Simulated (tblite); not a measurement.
Parent: `[CH:1]#[C:2][C@@H:3]1[C:4]([F:5])=[CH:6][C@H:7]1[CH3:8]`, C7H7F.

Structures optimised with GFN2-xTB, isolated species. One conformer each, not checked by frequencies here.

```tsv
coordinate of the parent	value
C1≡C2	1.197 Å
C2–C3	1.441 Å
C3–C4	1.507 Å
C4–F5	1.335 Å
C4=C6	1.324 Å
C6–C7	1.515 Å
C7–C8	1.518 Å
C3–C7	1.570 Å
C1–C2–C3	178.5°
C2–C3–C4	116.4°
C2–C3–C7	116.1°
C4–C3–C7	84.0°
C3–C4–F5	129.2°
C3–C4–C6	96.5°
F5–C4–C6	134.2°
C4–C6–C7	92.8°
C6–C7–C8	116.1°
C3–C7–C6	86.6°
C3–C7–C8	115.7°
```

**Question.** How does the shared frame change in `[CH:1]#[C:2][C@@H:3]1[C@H:4]([CH3:5])[CH2:6][C@@H:7]1[F:8]` with C2–C3–C4–C5 18°, C3–C4–C6–C7 -14°, C4–C6–C7–F8 133°, C2–C3–C7–C6 103°, C7H9F? Atoms pair as C1 = C1, C2 = C2, C3 = C3, C4 = C7, F5 = F8, C6 = C6, C7 = C4, C8 = C5 (parent first).

**Answer.** 
```
  parent  relative  value in the relative  change
   C1≡C2     C1≡C2                1.197 Å   0.000
   C2–C3     C2–C3                1.442 Å  +0.001
   C3–C4     C3–C7                1.548 Å  +0.041
   C4–F5     C7–F8                1.370 Å  +0.035
   C4=C6     C7–C6                1.529 Å  +0.205
   C6–C7     C6–C4                1.540 Å  +0.025
   C7–C8     C4–C5                1.516 Å  -0.002
   C3–C7     C3–C4                1.557 Å  -0.013
C1–C2–C3  C1–C2–C3                 178.5°     0.0
C2–C3–C4  C2–C3–C7                 113.6°    -2.8
C2–C3–C7  C2–C3–C4                 114.9°    -1.2
C4–C3–C7  C7–C3–C4                  88.1°    +4.1
C3–C4–F5  C3–C7–F8                 116.4°   -12.8
C3–C4–C6  C3–C7–C6                  90.0°    -6.5
F5–C4–C6  F8–C7–C6                 115.4°   -18.8
C4–C6–C7  C7–C6–C4                  89.4°    -3.4
C6–C7–C8  C6–C4–C5                 116.9°    +0.8
C3–C7–C6  C3–C4–C6                  89.2°    +2.6
C3–C7–C8  C3–C4–C5                 117.6°    +1.9
```

Of the parent's bonds, C4–C6 changes most (+0.205 Å). Point group C1 → C1.

**Question.** How does the shared frame change in `[CH:1]#[C:2][C@@H:3]1[C:4]([CH2:5][F:6])=[CH:7][C@@H:8]1[CH3:9]` with C3–C4–C5–F6 64°, C8H9F? Atoms pair as C1 = C1, C2 = C2, C3 = C3, C4 = C4, C6 = C7, C7 = C8, C8 = C9 (parent first).

**Answer.** 
```tsv
parent	relative	value in the relative	change
C1≡C2	C1≡C2	1.197 Å	0.000
C2–C3	C2–C3	1.440 Å	-0.001
C3–C4	C3–C4	1.520 Å	+0.013
C4=C6	C4=C7	1.331 Å	+0.007
C6–C7	C7–C8	1.508 Å	-0.007
C7–C8	C8–C9	1.518 Å	0.000
C3–C7	C3–C8	1.569 Å	-0.001
C1–C2–C3	C1–C2–C3	178.4°	-0.1
C2–C3–C4	C2–C3–C4	115.7°	-0.7
C2–C3–C7	C2–C3–C8	116.9°	+0.8
C4–C3–C7	C4–C3–C8	85.2°	+1.2
C3–C4–C6	C3–C4–C7	94.3°	-2.2
C4–C6–C7	C4–C7–C8	94.7°	+1.9
C6–C7–C8	C7–C8–C9	116.1°	0.0
C3–C7–C6	C3–C8–C7	85.7°	-0.9
C3–C7–C8	C3–C8–C9	116.5°	+0.8
```

Of the parent's bonds, C3–C4 changes most (+0.013 Å). Bonds of the relative outside the shared frame: C4–C5 1.485, C5–F6 1.382 Å. Point group C1 → C1.

**Question.** How does the shared frame change in `[CH:1]#[C:2][C@@H:3]1[C:4]([F:5])=[CH:6][C@@H:7]1[CH2:8][CH3:9]` with C6–C7–C8–C9 75°, C8H9F? Atoms pair as C1 = C1, C2 = C2, C3 = C3, C4 = C4, F5 = F5, C6 = C6, C7 = C7, C8 = C8 (parent first).

**Answer.** 
```tsv
parent	relative	value in the relative	change
C1≡C2	C1≡C2	1.197 Å	0.000
C2–C3	C2–C3	1.441 Å	0.000
C3–C4	C3–C4	1.507 Å	0.000
C4–F5	C4–F5	1.336 Å	+0.001
C4=C6	C4=C6	1.324 Å	0.000
C6–C7	C6–C7	1.515 Å	0.000
C7–C8	C7–C8	1.522 Å	+0.004
C3–C7	C3–C7	1.573 Å	+0.003
C1–C2–C3	C1–C2–C3	178.5°	0.0
C2–C3–C4	C2–C3–C4	116.2°	-0.2
C2–C3–C7	C2–C3–C7	116.9°	+0.8
C4–C3–C7	C4–C3–C7	84.0°	0.0
C3–C4–F5	C3–C4–F5	129.2°	0.0
C3–C4–C6	C3–C4–C6	96.6°	+0.1
F5–C4–C6	F5–C4–C6	134.2°	0.0
C4–C6–C7	C4–C6–C7	92.8°	0.0
C6–C7–C8	C6–C7–C8	116.4°	+0.3
C3–C7–C6	C3–C7–C6	86.6°	0.0
C3–C7–C8	C3–C7–C8	116.1°	+0.4
```

Of the parent's bonds, C7–C8 and C3–C7 change most and about equally (+0.003 to +0.004 Å). Bonds of the relative outside the shared frame: C8–C9 1.524 Å. Point group C1 → C1.

The numbers are calculated, not measured.

Run times: 4 timed runs behind this (GFN2-xTB geometry optimisation; inputs of 15 to 18 atoms) took 0.43 to 1.5 s of wall time each, on one thread of Arm Neoverse N1. The hosts were shared, so the times are rough.
